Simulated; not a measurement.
The structure below was handed to an optimiser as a first guess. Hf(OH)3 (intended: SMILES [OH][Hf]([OH])[OH]), torsions set: O2-Hf1-O4-H5 = -60 deg, O4-Hf1-O2-H3 = 60 deg.

```xyz
7

Hf    -0.0244     0.1144     0.2816
O      1.4594     0.0350    -0.8418
H      1.6986    -0.8165    -1.2279
O     -0.5281    -0.6783     1.8853
H     -0.5990    -1.6385     1.9316
O     -1.1467     1.3127    -0.5895
H     -0.8600     1.6711    -1.4393
```
Charge 0, spin multiplicity 2.

Level of theory: PBE/def2-TZVP with def2 ECPs, unrestricted.

After 14 energy evaluations the energy has fallen by 101.4 kJ/mol and the intended bonding, three Hf–O and three O–H bonds, is kept. The Hf–O–H angles open, so the Hf1···H7 contact, which starts just inside the distance cutoff but is not a real bond, lengthens (2.47 → 2.83 Å). The end point (C3h): minimum.

Final geometry:
```xyz
7

Hf     0.0003     0.0002     0.0002
O      1.5916    -0.4052    -1.0372
H      2.3954    -0.9073    -1.2101
O     -0.4043    -1.0259     1.5991
H     -0.9486    -1.2362     2.3656
O     -1.1870     1.4312    -0.5615
H     -1.4475     2.1430    -1.1561
```

At the end point <S²> = 0.75. Spin–orbit coupling is left out, which matters for heavy atoms. The multiplicity was held at 2; other spin states were not compared, and one may lie lower. Bonds are judged by distance (1.2 times the sum of covalent radii, 1.32 for bridging hydrogen, 1.5 where pieces are held stiffly; atoms across a flat four-ring of two O, N, S or halogen bridges, and doubly bridged s-block atoms, are not joined).

The first relaxation and Hessian took roughly 4 core-minutes.
